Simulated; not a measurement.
mer-TiCl3(THF)3 (C12H24Cl3O3Ti), relaxed as a doublet with UKS r2SCAN-D4/def2-SVP, starting from the GFN2-xTB geometry. Force threshold 0.03 eV/Å.

Single mean-field runs in def2-SVP are fitted with def2-universal-jkfit.

Start:

```xyz
43

C    -0.7935    2.3275    0.6471
C    -2.1517    2.9815    0.9269
C    -3.0589    1.7764    1.1651
C    -2.4601    0.7639    0.1969
C    -0.5392   -2.6628    1.6062
C    -1.4876   -3.8522    1.5652
C    -1.3523   -4.2823    0.1061
C    -1.1137   -2.9558   -0.6255
C     2.0227    1.2467   -2.1264
C     3.0914    2.3298   -2.1422
C     3.9358    1.9237   -0.9362
C     2.9057    1.3039    0.0171
Cl   -0.6535   -0.3465   -2.2241
Cl    0.9961   -0.0162    2.0585
Cl    2.0210   -1.8619   -0.6384
O    -1.0533    0.9611    0.3049
O    -0.7852   -1.9704    0.3765
O     1.6957    1.0975   -0.7397
Ti    0.4162   -0.3974   -0.1628
H    -0.2676    2.8149   -0.1858
H    -0.1487    2.3155    1.5356
H    -2.1100    3.6526    1.7808
H    -2.4932    3.5415    0.0565
H    -2.9512    1.4184    2.1897
H    -4.1066    1.9835    0.9624
H    -2.6770   -0.2772    0.4561
H    -2.7767    0.9575   -0.8391
H    -0.7268   -1.9652    2.4272
H     0.5106   -2.9942    1.6380
H    -1.2064   -4.6322    2.2676
H    -2.5074   -3.5282    1.7803
H    -0.4892   -4.9368   -0.0117
H    -2.2343   -4.7977   -0.2668
H    -0.2882   -3.0317   -1.3448
H    -2.0070   -2.5959   -1.1487
H     1.1061    1.5092   -2.6613
H     2.4164    0.2949   -2.5163
H     3.6546    2.3460   -3.0713
H     2.6355    3.3088   -1.9830
H     4.6725    1.1767   -1.2305
H     4.4546    2.7641   -0.4812
H     3.2524    0.3428    0.4184
H     2.6519    1.9661    0.8524
```

```tsv
step	energy (eV)	largest force component (eV/Å)	SCF passes
1	-79624.8029	1.327	28
2	-79625.1895	0.288	35
3	-79625.2207	0.184	34
4	-79625.2360	0.112	33
5	-79625.2496	0.161	32
6	-79625.2625	0.268	36
7	-79625.2740	0.248	33
8	-79625.2854	0.253	36
9	-79625.2924	0.258	33
10	-79625.3019	0.240	31
11	-79625.3103	0.201	31
12	-79625.3147	0.101	32
13	-79625.3181	0.066	34
14	-79625.3196	0.039	29
15	-79625.3210	0.039	34
16	-79625.3218	0.042	29
17	-79625.3222	0.026	30
18	-79625.3228	0.015	32
19	-79625.3231	0.025	27
20	-79625.3232	0.044	26
21	-79625.3235	0.042	27
22	-79625.3237	0.018	21
```

Force components are those of the run's own axes.

End:

```xyz
43

C    -0.733    2.032    1.234
C    -2.068    2.765    1.255
C    -3.071    1.614    1.154
C    -2.387    0.708    0.146
C    -1.004   -2.432    1.642
C    -1.930   -3.618    1.441
C    -1.240   -4.360    0.294
C    -0.804   -3.220   -0.611
C     1.934    1.497   -2.311
C     3.178    2.363   -2.391
C     3.982    1.859   -1.193
C     2.904    1.712   -0.138
Cl   -0.643   -0.393   -2.264
Cl    1.372   -0.317    1.997
Cl    2.393   -1.751   -0.998
O    -0.981    0.826    0.466
O    -0.551   -2.108    0.300
O     1.720    1.277   -0.879
Ti    0.620   -0.472   -0.264
H     0.076    2.588    0.737
H    -0.386    1.721    2.232
H    -2.191    3.379    2.160
H    -2.165    3.427    0.378
H    -3.174    1.105    2.128
H    -4.072    1.929    0.823
H    -2.657   -0.356    0.213
H    -2.538    1.035   -0.896
H    -1.472   -1.529    2.062
H    -0.120   -2.674    2.253
H    -2.037   -4.221    2.355
H    -2.935   -3.280    1.133
H    -0.362   -4.910    0.672
H    -1.896   -5.075   -0.225
H     0.125   -3.400   -1.171
H    -1.587   -2.893   -1.314
H     1.017    1.945   -2.716
H     2.083    0.509   -2.776
H     3.698    2.242   -3.354
H     2.927    3.431   -2.269
H     4.416    0.870   -1.414
H     4.788    2.539   -0.877
H     3.109    0.961    0.636
H     2.661    2.675    0.349
```

By distances, no bond broke or formed. The bond that changes most is O16–Ti19, from 2.06 to 2.19 Å (atoms count from 1).

The force fell under the threshold at step 17, but the optimiser went on. No frequencies were taken in this run, so the end may be a saddle point.

It took 2.5 min on 2 threads of AMD EPYC 7R13 on a shared host and a share (18 GiB) of an NVIDIA H100 80GB HBM3, peak host memory 0.98 GiB.
